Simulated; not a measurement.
Input (CCSD(T)/aug-cc-pVDZ):

Input:
```yaml
crystal:
  periodic: [false, false, false]
  atoms:
    - {symbol: N, position_ang: [-1.11076460, 0.28030163, 0.08055712]}
    - {symbol: C, position_ang: [0.07200670, -0.43871130, 0.00329552]}
    - {symbol: O, position_ang: [1.12407232, 0.08963808, -0.18420903]}
    - {symbol: H, position_ang: [-1.64926656, -0.04694835, 0.88999938]}
basis:
  gaussian:
    orbitals: aug-cc-pVDZ
magnetization: {spin_polarized: true, initial_magnetization: 2}
correlation: {method: ccsd_t, electrons: outside_noble_gas}
output: {forces: true}
```

End of the output:

```
reference -4563.13770216 eV, -167.6922175484 hartree; 9, 7 occupied and 66, 68 virtual orbitals, 772 factors
densities: 0.60 GiB planned
second order -11.95768689 eV of doubles, -0.00000000 eV of singles
coupled cluster: 0.44 GiB planned
cycle   1  -12.56057656 eV  change   -4.0e-1 eV  update   2.9e-2
cycle   2  -12.59013102 eV  change   -3.0e-2 eV  update   8.8e-3
cycle   3  -12.59408730 eV  change   -4.0e-3 eV  update   5.3e-3
cycle   4  -12.59715484 eV  change   -3.1e-3 eV  update   2.0e-3
cycle   5  -12.59795735 eV  change   -8.0e-4 eV  update   1.1e-3
cycle   6  -12.59855424 eV  change   -6.0e-4 eV  update   4.9e-4
cycle   7  -12.59864659 eV  change   -9.2e-5 eV  update   2.6e-4
cycle   8  -12.59864933 eV  change   -2.7e-6 eV  update   1.4e-4
cycle   9  -12.59865197 eV  change   -2.6e-6 eV  update   7.2e-5
cycle  10  -12.59864362 eV  change    8.3e-6 eV  update   3.9e-5
cycle  11  -12.59865844 eV  change   -1.5e-5 eV  update   2.6e-5
cycle  12  -12.59865487 eV  change    3.6e-6 eV  update   1.8e-5
cycle  13  -12.59865735 eV  change   -2.5e-6 eV  update   1.2e-5
cycle  14  -12.59865643 eV  change    9.2e-7 eV  update   6.9e-6
cycle  15  -12.59865624 eV  change    1.9e-7 eV  update   3.3e-6
cycle  16  -12.59865583 eV  change    4.1e-7 eV  update   1.5e-6
cycle  17  -12.59865577 eV  change    6.0e-8 eV  update   7.3e-7
coupled cluster: 0.44 GiB planned
perturbative correction -0.50514737 eV, -0.0185638234 hartree
the calculation of the forces begins
Total energy: -4576.24150530 eV, -168.1737734317 hartree
Atom 0 at    -1.110765     0.280302     0.080557 Å, force    -0.875150     0.779389    -0.265575 eV/Å
Atom 1 at     0.072007    -0.438711     0.003296 Å, force    -0.279641    -1.224574     0.204900 eV/Å
Atom 2 at     1.124072     0.089638    -0.184209 Å, force     1.310760     0.609488    -0.238472 eV/Å
Atom 3 at    -1.649267    -0.046948     0.889999 Å, force    -0.155968    -0.164303     0.299147 eV/Å
Dipole moment:    -0.348739    -0.130552     0.267629 e Å
```
